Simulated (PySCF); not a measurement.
First hyperpolarisability: 2-vinylpyridine (c1cccc(C=C)n1, C₇H₇N)

Molfile (atoms numbered from 1):
```
C7H7N
     RDKit          3D

 15 15  0  0  0  0  0  0  0  0999 V2000
    2.8536    0.0915    0.4375 C   0  0  0  0  0  0  0  0  0  0  0  0
    1.8240   -0.6909    0.0990 C   0  0  0  0  0  0  0  0  0  0  0  0
    0.4306   -0.2266    0.0317 C   0  0  0  0  0  0  0  0  0  0  0  0
   -0.5922   -1.1157   -0.3320 C   0  0  0  0  0  0  0  0  0  0  0  0
   -1.9035   -0.6550   -0.3893 C   0  0  0  0  0  0  0  0  0  0  0  0
   -2.1580    0.6782   -0.0827 C   0  0  0  0  0  0  0  0  0  0  0  0
   -1.0739    1.4870    0.2686 C   0  0  0  0  0  0  0  0  0  0  0  0
    0.1767    1.0559    0.3253 N   0  0  0  0  0  0  0  0  0  0  0  0
    2.6830    1.1428    0.6842 H   0  0  0  0  0  0  0  0  0  0  0  0
    3.8741   -0.2959    0.4749 H   0  0  0  0  0  0  0  0  0  0  0  0
    1.9898   -1.7446   -0.1489 H   0  0  0  0  0  0  0  0  0  0  0  0
   -0.3519   -2.1555   -0.5655 H   0  0  0  0  0  0  0  0  0  0  0  0
   -2.7162   -1.3296   -0.6700 H   0  0  0  0  0  0  0  0  0  0  0  0
   -3.1692    1.0888   -0.1128 H   0  0  0  0  0  0  0  0  0  0  0  0
   -1.2365    2.5429    0.5167 H   0  0  0  0  0  0  0  0  0  0  0  0
  1  2  2  0
  2  3  1  0
  3  4  2  0
  4  5  1  0
  5  6  2  0
  6  7  1  0
  7  8  2  0
  8  3  1  0
  1  9  1  0
  1 10  1  0
  2 11  1  0
  4 12  1  0
  5 13  1  0
  6 14  1  0
  7 15  1  0
M  END
```

Level of theory: quadratic response CAM-B3LYP/aug-cc-pVDZ first hyperpolarisability, Taylor convention, gas phase (PySCF). Geometry: PBE0-D3(BJ)/def2-SVP.

(1) Give β for the processes computed.

(2) Which lowest excitations, dipole and polarisabilities go with it?

Results:

(1) In au, Taylor convention; the vector part is βᵢ = ⅓ Σⱼ (βᵢⱼⱼ + βⱼᵢⱼ + βⱼⱼᵢ); β∥ is 3/5 of the vector part along the dipole, the dipole points from − to +:
```csv
process,λ (nm),β vector norm,β∥,β HRS,depolarisation ratio
"static β(0;0,0)",∞,58.8,-7.7,40.2,2.18
"second harmonic β(−2ω;ω,ω)",1907,64.7,-7.2,43.7,2.23
"Pockels β(−ω;ω,0)",1907,60.7,-7.5,–,–
"second harmonic β(−2ω;ω,ω)",1064,81.8,-5.8,53.5,2.35
"Pockels β(−ω;ω,0)",1064,65.2,-7.2,–,–
```

(2) S1 4.71 eV (f = 0.002); S2 4.87 eV (f = 0.249); S3 5.31 eV (f = 0.001); dipole 1.89 D; isotropic α 94.0 au static, 94.4 au at 1907 nm, 95.5 au at 1064 nm, 95.9 au at 953.5 nm, 101.0 au at 532 nm.

Time and hardware: the PySCF run behind this (15 atoms in its input) took 62 s on one thread of Arm Neoverse V1, with a peak memory of 0.99 GiB. The host was shared with other jobs, which can slow a run.
